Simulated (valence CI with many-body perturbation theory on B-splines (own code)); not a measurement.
# Ts103+: electric-dipole lines

Method: configuration interaction combined with many-body perturbation theory (CI+MBPT): four valence electrons over a frozen Dirac-Fock core [Ne], a basis of 11 s, 11 p, 10 d, 8 f, 5 g, 2 h functions for each j, with the one-electron correlation potential Σ1, the two-electron term Σ2, the three-electron term Σ3, Breit, model QED; selected CI, second order for the rest, scaled by the run's own slope (own B-spline code, finite nucleus).

No measured spectrum was set against this ion. As an estimate, large intervals hold to a few tenths of a per cent, small ones and those within an open d or f shell to about a per cent. Among the levels kept, up to 930 cm⁻¹ of a level comes from second order outside the variational space, and about a tenth of that is noise between levels of different J, which matters for small intervals. The start configuration was taken from a lighter ion of the sequence.

Lines 51 to 100 of 560 in falling wavelength, among levels below 104770 × 10³ cm⁻¹, chosen from the strongest by gf and those to the six lowest levels. Wavelengths and rates use the calculated energies. Electric multipoles are in the length gauge, E1 and E2 with the static RPA response of the core. Weak lines are less certain than strong ones. Lines between different terms over intervals too small for the method are left out, as are lines whose strength nearly cancels.

Levels are named by their leading jj configuration (3d3/2^4 stands for four electrons in 3d with j = 3/2), which in mixed levels can hold well under half, so a name can repeat and another be missing. Letters in brackets count levels of one name in rising energy.

| λ vac (nm) | Upper | Lower | A (s⁻¹) | log gf | Branch % |
| --- | --- | --- | --- | --- | --- |
| 1.240 | (3s 3p1/2 3d3/2 3d5/2) J=3 [d] | (3s^2 3d3/2^2) J=2 | 9.69e+11 | -0.81 | 0.2 |
| 1.233 | (3p1/2^2 3d5/2^2) J=4 | (3s 3p1/2 3d3/2 3d5/2) J=3 [c] | 5.38e+11 | -0.96 | 6.1 |
| 1.198 | (3s 3p1/2^2 3d5/2) J=3 | (3s^2 3p1/2 3d3/2) J=2 | 4.67e+10 | -2.15 | 1.1 |
| 1.187 | (3s 3p1/2 3d5/2^2) J=3 [b] | (3s 3p1/2 3p3/2 3d5/2) J=2 [d] | 2.60e+12 | -0.42 | 19.8 |
| 1.180 | (3s 3p1/2 3d3/2 3d5/2) J=4 [b] | (3s 3p1/2 3p3/2 3d3/2) J=3 [c] | 7.99e+11 | -0.82 | 3.9 |
| 1.176 | (3s 3p1/2 3d5/2^2) J=3 [a] | (3s 3p1/2 3p3/2 3d5/2) J=2 [c] | 8.85e+11 | -0.89 | 9.4 |
| 1.175 | (3s 3p1/2 3d5/2^2) J=4 [a] | (3s 3p1/2 3p3/2 3d5/2) J=3 [b] | 5.56e+11 | -0.98 | 5.9 |
| 1.174 | (3s 3p1/2 3d5/2^2) J=5 | (3s 3p1/2 3p3/2 3d5/2) J=4 [c] | 2.18e+12 | -0.31 | 26.5 |
| 1.171 | (3s 3p1/2 3d5/2^2) J=4 [b] | (3s 3p1/2 3p3/2 3d5/2) J=3 [d] | 3.86e+12 | -0.15 | 39.6 |
| 1.169 | (3s 3p1/2 3p3/2 3d5/2) J=2 [b] | (3s 3p1/2 3p3/2^2) J=2 [b] | 1.44e+12 | -0.83 | 3.2 |
| 1.169 | (3s 3p1/2 3d3/2 3d5/2) J=3 [b] | (3s 3p1/2 3p3/2 3d3/2) J=3 [b] | 9.28e+11 | -0.88 | 6.1 |
| 1.168 | (3s 3p1/2 3d5/2^2) J=3 [b] | (3s 3p1/2 3p3/2 3d5/2) J=3 [d] | 1.27e+12 | -0.74 | 9.7 |
| 1.167 | (3s 3p1/2 3d3/2 3d5/2) J=2 [b] | (3s 3p1/2 3p3/2 3d3/2) J=1 [b] | 9.64e+11 | -1.01 | 7.3 |
| 1.166 | (3s 3p1/2 3d5/2^2) J=3 [b] | (3s 3p1/2 3p3/2 3d5/2) J=2 [c] | 2.54e+12 | -0.44 | 19.3 |
| 1.166 | (3s^2 3d5/2^2) J=2 | (3s^2 3p3/2 3d5/2) J=1 | 2.44e+12 | -0.60 | 24.9 |
| 1.165 | (3p1/2^2 3d3/2 3d5/2) J=4 | (3s 3p1/2 3d3/2^2) J=3 | 1.49e+12 | -0.56 | 29.1 |
| 1.164 | (3p1/2^2 3d5/2^2) J=2 | (3p1/2^2 3p3/2 3d5/2) J=1 | 1.74e+12 | -0.75 | 17.9 |
| 1.163 | (3s^2 3d5/2^2) J=4 | (3s^2 3p3/2 3d5/2) J=3 | 6.51e+12 | 0.08 | 71.6 |
| 1.163 | (3s 3p1/2 3d3/2 3d5/2) J=4 [b] | (3s 3p1/2 3p3/2 3d3/2) J=3 [b] | 2.56e+12 | -0.33 | 12.6 |
| 1.162 | (3p1/2^2 3d5/2^2) J=4 | (3p1/2^2 3p3/2 3d5/2) J=3 | 4.11e+12 | -0.13 | 46.9 |
| 1.159 | (3p1/2^2 3d3/2 3d5/2) J=3 | (3s 3p1/2 3d3/2^2) J=2 [b] | 1.35e+12 | -0.72 | 27.4 |
| 1.158 | (3s 3p1/2 3d5/2^2) J=2 [b] | (3s 3p1/2 3p3/2 3d5/2) J=3 [d] | 9.88e+11 | -1.00 | 8.2 |
| 1.157 | (3s 3p1/2 3d5/2^2) J=2 [b] | (3s 3p1/2 3p3/2 3d5/2) J=1 [c] | 1.23e+12 | -0.91 | 10.2 |
| 1.156 | (3s 3p1/2 3d5/2^2) J=4 [a] | (3s 3p1/2 3p3/2 3d5/2) J=3 [a] | 5.30e+12 | -0.02 | 55.8 |
| 1.155 | (3s 3p1/2 3d5/2^2) J=1 [a] | (3s 3p1/2 3p3/2 3d5/2) J=1 [c] | 1.83e+12 | -0.96 | 14.8 |
| 1.155 | (3s 3p1/2 3d3/2 3d5/2) J=1 [b] | (3s 3p1/2 3p3/2 3d3/2) J=1 [b] | 2.48e+12 | -0.83 | 19.7 |
| 1.154 | (3s 3p1/2 3d3/2 3d5/2) J=2 [d] | (3s 3p1/2 3p3/2 3d3/2) J=1 [d] | 2.25e+12 | -0.65 | 0.5 |
| 1.154 | (3p1/2^2 3p3/2 3d5/2) J=4 | (3s 3p1/2 3p3/2 3d3/2) J=3 [a] | 5.21e+11 | -1.03 | 0.8 |
| 1.153 | (3s 3p1/2 3d5/2^2) J=2 [a] | (3s 3p1/2 3p3/2 3d5/2) J=1 [a] | 1.40e+12 | -0.86 | 14.1 |
| 1.152 | (3s 3p1/2 3d5/2^2) J=5 | (3s 3p1/2 3p3/2 3d5/2) J=4 [b] | 3.59e+12 | -0.10 | 43.6 |
| 1.152 | (3s^2 3p3/2 3d5/2) J=2 | (3s^2 3p3/2^2) J=2 | 3.02e+12 | -0.52 | 75.3 |
| 1.151 | (3s 3p1/2 3d3/2 3d5/2) J=3 [a] | (3s 3p1/2 3p3/2 3d3/2) J=3 [a] | 7.17e+11 | -1.00 | 12.7 |
| 1.151 | (3s 3p1/2 3p3/2 3d5/2) J=1 [a] | (3s 3p1/2 3p3/2^2) J=0 | 1.43e+12 | -1.07 | 15.8 |
| 1.151 | (3s 3p1/2 3d3/2 3d5/2) J=3 [b] | (3s 3p1/2 3p3/2 3d3/2) J=2 [b] | 2.07e+12 | -0.54 | 13.7 |
| 1.151 | (3s^2 3d3/2 3d5/2) J=3 | (3s^2 3p3/2 3d3/2) J=2 | 4.06e+12 | -0.25 | 0.9 |
| 1.147 | (3s 3p1/2 3d3/2 3d5/2) J=3 [d] | (3s 3p1/2 3p3/2 3d3/2) J=2 [d] | 2.84e+12 | -0.41 | 0.7 |
| 1.147 | (3p1/2^2 3p3/2 3d5/2) J=2 | (3p1/2^2 3p3/2^2) J=2 | 2.09e+12 | -0.69 | 2.9 |
| 1.144 | (3s^2 3p1/2 3d5/2) J=2 | (3s^2 3p1/2 3p3/2) J=2 | 5.43e+11 | -1.27 | 11.1 |
| 1.143 | (3s 3p1/2 3p3/2 3d5/2) J=3 [b] | (3s 3p1/2 3p3/2^2) J=3 | 3.25e+12 | -0.35 | 8.8 |
| 1.143 | (3s 3p1/2^2 3d5/2) J=2 | (3s 3p1/2^2 3p3/2) J=1 | 3.16e+12 | -0.51 | 66.3 |
| 1.142 | (3s 3p1/2 3p3/2 3d5/2) J=2 [a] | (3s 3p1/2 3p3/2^2) J=2 [a] | 2.97e+12 | -0.54 | 7.9 |
| 1.142 | (3s^2 3d5/2^2) J=2 | (3s^2 3p3/2 3d5/2) J=3 | 1.21e+12 | -0.93 | 12.3 |
| 1.141 | (3s 3p1/2 3d3/2 3d5/2) J=3 [c] | (3s 3p1/2 3p3/2 3d3/2) J=2 [c] | 4.23e+12 | -0.24 | 1.2 |
| 1.140 | (3s 3p1/2 3d3/2 3d5/2) J=1 [c] | (3s 3p1/2 3p3/2 3d3/2) J=0 [b] | 1.79e+12 | -0.98 | 0.4 |
| 1.140 | (3p1/2^2 3d3/2 3d5/2) J=2 | (3p1/2^2 3p3/2 3d3/2) J=1 | 2.31e+12 | -0.65 | 44.8 |
| 1.138 | (3s^2 3p1/2 3d5/2) J=3 | (3s^2 3p1/2 3p3/2) J=2 | 4.29e+12 | -0.23 | 99.9 |
| 1.138 | (3s 3p1/2 3d5/2^2) J=4 [b] | (3s 3p1/2 3p3/2 3d5/2) J=4 [c] | 1.88e+12 | -0.48 | 19.3 |
| 1.137 | (3s 3p1/2 3d3/2 3d5/2) J=2 [b] | (3s 3p1/2 3p3/2 3d3/2) J=2 [b] | 2.25e+12 | -0.66 | 17.2 |
| 1.136 | (3s 3p1/2 3d5/2^2) J=4 [b] | (3s 3p1/2 3p3/2 3d5/2) J=3 [c] | 7.13e+11 | -0.91 | 7.3 |
| 1.136 | (3s 3p1/2 3d3/2 3d5/2) J=2 [a] | (3s 3p1/2 3p3/2 3d3/2) J=1 [a] | 1.81e+12 | -0.76 | 6.4 |

Cost: the calculation behind this took 2.3 min of wall time on one thread of Intel Xeon Platinum 8488C (Sapphire Rapids). The host was shared, so the time is rough.
